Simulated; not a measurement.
`B[O][AlH][BH2]` + `C[SiH2][SiH](C)F` → `B[O][AlH][CH3]` + `B[SiH2][SiH](C)F`  (redistribution)

Gas-phase electronic energies from the program, PBE0-D4/def2-TZVP geometries. CBS: MP2 limit from def2 TZ/QZ plus the TZ coupled-cluster correction, frozen cores. DFT in def2-TZVPP. One conformer a species, not always the lowest.

```json
{"level": "LDA (SPW92)", "ΔE (kJ/mol)": "-38.5", "difference from CCSD(T)/CBS": "-12.2"}
{"level": "PBE-D4", "ΔE (kJ/mol)": "-34.3", "difference from CCSD(T)/CBS": "-8.0"}
{"level": "revPBE-D4", "ΔE (kJ/mol)": "-32.4", "difference from CCSD(T)/CBS": "-6.1"}
{"level": "BLYP-D4", "ΔE (kJ/mol)": "-32.0", "difference from CCSD(T)/CBS": "-5.7"}
{"level": "r2SCAN-D4", "ΔE (kJ/mol)": "-35.3", "difference from CCSD(T)/CBS": "-9.0"}
{"level": "B97M-V", "ΔE (kJ/mol)": "-37.4", "difference from CCSD(T)/CBS": "-11.1"}
{"level": "PBE0-D4", "ΔE (kJ/mol)": "-29.7", "difference from CCSD(T)/CBS": "-3.4"}
{"level": "r2SCAN0-D4", "ΔE (kJ/mol)": "-31.6", "difference from CCSD(T)/CBS": "-5.3"}
{"level": "BHLYP-D4", "ΔE (kJ/mol)": "-24.6", "difference from CCSD(T)/CBS": "1.7"}
{"level": "PBE", "ΔE (kJ/mol)": "-34.1", "difference from CCSD(T)/CBS": "-7.8"}
{"level": "revPBE", "ΔE (kJ/mol)": "-32.5", "difference from CCSD(T)/CBS": "-6.2"}
{"level": "PBE0", "ΔE (kJ/mol)": "-29.6", "difference from CCSD(T)/CBS": "-3.3"}
{"level": "r2SCANh", "ΔE (kJ/mol)": "-33.8", "difference from CCSD(T)/CBS": "-7.5"}
{"level": "MP2/def2-TZVPP", "ΔE (kJ/mol)": "-27.6", "difference from CCSD(T)/CBS": "-1.3"}
{"level": "MP2/def2-QZVPP", "ΔE (kJ/mol)": "-27.7", "difference from CCSD(T)/CBS": "-1.4"}
{"level": "HF/CBS(def2)", "ΔE (kJ/mol)": "-15.5", "difference from CCSD(T)/CBS": "10.8"}
{"level": "CCSD(T)/CBS", "ΔE (kJ/mol)": "-26.3", "difference from CCSD(T)/CBS": "0"}
```

Largest T1 diagnostic among the species: 0.014.

From PBE to PBE0 (25 % exact exchange), in def2-TZVPP and without D4, ΔE moves by +4.5 kJ/mol. Leaving LDA and LC-ωPBE aside and taking each functional with its dispersion term where it has one, the values, not all of them listed here, spread over 12.8 kJ/mol, from B97M-V to ωB97X-V. LDA lies −4.4 kJ/mol from PBE without D4.

CCSD(T)/CBS has its own doubt, a few kJ/mol and more with outer-core shells, so smaller differences from it don't rank the levels.

Wall times of runs on species here (9 to 14 atoms): revPBE-D4/def2-TZVPP single point (4 runs), 1.2 to 2.5 s each; LC-wPBE/def2-TZVPP single point (4 runs), 1.8 to 3.2 s each; BHLYP-D4/def2-TZVPP single point (4 runs), 2 to 3.5 s each; wB97X-V/def2-TZVPP single point (4 runs), 4.5 to 10 s each; MP2/def2-QZVPP single point (4 runs), 13 to 23 s each; CCSD(T)/def2-TZVPP single point (4 runs), 41 s to 4.3 min each. They ran on 2 to 4 threads of various AMD EPYC and Arm Neoverse processors. The hosts were shared with other jobs. The program was a development build.
